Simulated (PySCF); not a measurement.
## Electron correlation in Pb⁺ (lead, charge +1)

[Xe] 4f14 5d10 6s2 6p1, 2P determinant. All numbers are calculated (PySCF 2.14, the spin-free X2C one-electron Hamiltonian (Gaussian nucleus), in ANO-RCC-VTZP). Frozen: [Kr] 4d10 4f14; 21 electrons correlated.

```
  level  correlation energy (mhartree)
   CCSD                        -587.39
    (T)                         -15.79
CCSD(T)                        -603.18
```

Diagnostics: T1 = 0.0083, D1 = 0.0375, largest double amplitude 0.053.

Spin-orbit coupling, absent here, splits the open shell strongly.

Cost of the coupled-cluster step: about 16 core-seconds, for 21 correlated electrons.
